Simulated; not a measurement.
Reactions of `O[SiH](O)C=C[SiH2]F`.

Calculated with an electronic-structure code (gas phase, PBE0-D4/def2-TZVP geometries, no zero-point term in ΔE). CCSD(T)/CBS is the MP2 limit (def2-TZVPP, def2-QZVPP) plus CCSD(T) − MP2 in def2-TZVPP, frozen cores. This one scheme is used for every species. Double bonds are as drawn, so ΔE can hold a change between cis and trans. DFT in def2-TZVPP. For Ge outer-core shells are correlated without core-valence functions, which leaves a few kJ/mol of doubt a bond. Scalar relativity is left out up to krypton. Each species was taken in one conformer, which may not be the lowest.

| reaction | B2PLYP (kcal/mol) | CCSD(T)/CBS(def2) (kcal/mol) |
| --- | --- | --- |
| `O[SiH](O)/C=C\[SiH2]F` + H₂O → `O[SiH2]/C=C\[SiH](O)O` + H–F | 11.0 | 10.8 |
| `O[SiH](O)/C=C\[SiH2]F` + `[NH2][GeH3]` → `N[SiH2]F` + `O[SiH](O)/C=[CH]\[GeH3]` | -12.3 | -12.5 |
| `O[SiH](O)/C=C\[SiH2]F` + H₂ → `O[SiH](O)/C=C/[SiH3]` + H–F | 28.6 | 28.3 |
| `O[SiH](O)/C=C\[SiH2]F` + H₂ → `C=C[SiH](O)O` + `F[SiH3]` | -5.2 | -3.1 |
| `O[SiH](O)/C=C\[SiH2]F` + `S[SiH2]Cl` → `F[SiH2]S[SiH2]Cl` + `C=C[SiH](O)O` | -15.5 | -15.8 |
| `O[SiH](O)/C=C\[SiH2]F` + `C[O][GeH3]` → `CO[SiH2]F` + `O[SiH](O)/C=[CH]\[GeH3]` | -16.1 | -16.6 |
| `O[SiH](O)/C=C\[SiH2]F` + `CO[SiH](F)S` → `CO[SiH](F)S[SiH2]F` + `C=C[SiH](O)O` | -15.8 | -16.3 |
| `O[SiH](O)/C=C\[SiH2]F` + `O[SiH3]` → `O[SiH2]/C=C\[SiH](O)O` + `F[SiH3]` | 0.2 | 0.3 |
| `O[SiH](O)/C=C\[SiH2]F` + `CBF` → `CB(F)[SiH2]F` + `C=C[SiH](O)O` | 8.3 | 8.8 |
| `O[SiH](O)/C=C\[SiH2]F` + HCl → `O[SiH](O)/C=C\[SiH2]Cl` + H–F | 10.3 | 8.4 |

Largest T1 diagnostic: 0.013, for `CB(F)[SiH2]F`.

Wall-clock times of runs on species here (2 to 11 atoms): CCSD(T)/def2-QZVPP single point (6 runs), 0.15 to 14 s each on 2 threads, plus one NVIDIA H100 GPU for one of the runs; PBE0-D4/def2-TZVP vibrational analysis (14 runs), 0.15 s to 2.4 min each on 2 to 4 threads. They ran on various AMD EPYC, Arm Neoverse and Intel Xeon processors (where recorded). Some hosts and some GPUs were shared, so the times are rough. The program was a development build.
